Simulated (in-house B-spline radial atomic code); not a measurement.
## Fr: [Rn] 7s1

Method: Dirac-Hartree-Fock, average of configuration, Fermi nucleus of rms radius 5.6951 fm. Calculated with an all-electron radial atomic-structure program (B-spline basis).

Effective charges: Z_r = [3n² - l(l+1)]/(2<r>) from the radius, Z_e = n√(-2ε) from the energy, and Slater's rules. Values are occupation-weighted means over j. An effective charge above Z reflects the relativistic contraction of the inner shells.

| shell | electrons | ε (eV) | <r> (bohr) | Z_r | Z_e | Slater |
| --- | --- | --- | --- | --- | --- | --- |
| 1s | 2 | -101840 | 0.0148 | 101.34 | 86.52 | 86.70 |
| 2s | 2 | -18788 | 0.06146 | 97.63 | 74.32 | 82.85 |
| 2p | 6 | -16112 | 0.05652 | 88.46 | 68.82 | 82.85 |
| 3s | 2 | -4712.3 | 0.1596 | 84.57 | 55.83 | 75.75 |
| 3p | 6 | -3934.9 | 0.1621 | 77.14 | 51.02 | 75.75 |
| 3d | 10 | -3098.1 | 0.1485 | 70.70 | 45.27 | 65.85 |
| 4s | 2 | -1182.8 | 0.3498 | 68.62 | 37.30 | 59.25 |
| 4p | 6 | -920.87 | 0.3722 | 61.79 | 32.91 | 59.25 |
| 4d | 10 | -605.67 | 0.3903 | 53.80 | 26.69 | 47.85 |
| 4f | 14 | -274.75 | 0.3967 | 45.38 | 17.97 | 36.45 |
| 5s | 2 | -250.26 | 0.7561 | 49.59 | 21.44 | 29.35 |
| 5p | 6 | -169.26 | 0.8471 | 43.09 | 17.64 | 29.35 |
| 5d | 10 | -68.963 | 1.035 | 33.33 | 11.26 | 15.85 |
| 6s | 2 | -36.763 | 1.805 | 29.92 | 9.86 | 9.25 |
| 6p | 6 | -17.175 | 2.249 | 23.57 | 6.74 | 9.25 |
| 7s | 1 | -3.6112 | 5.922 | 12.41 | 3.61 | 2.20 |

The least bound orbital is 7s1/2 at -3.611 eV, and it is also the most diffuse (<r> = 5.922 bohr).

Spin-orbit splittings of the orbital energies (j = l + 1/2 above j = l - 1/2 when positive): 2p 2913 eV, 3p 668.6 eV, 3d 138.1 eV, 4p 171.3 eV, 4d 32.16 eV, 4f 7.808 eV, 5p 36.67 eV, 5d 5.26 eV, 6p 5.258 eV.

For the 1s electron the small component carries 11.2 % of the norm, the zero-frequency Breit interaction raises the level by 420.6 eV, self-energy by 280.1 eV, and vacuum polarisation lowers it by 64.53 eV.

The density falls to 0.001 bohr⁻³ at 4.838 bohr; Σ<r²> = 106.11 bohr² gives, by the non-relativistic formula and without the paramagnetism of open shells, a Langevin diamagnetic susceptibility of -84.04×10⁻⁶ cm³/mol.

A run of the calculation behind this took 1.9 s on one thread (processor not recorded).
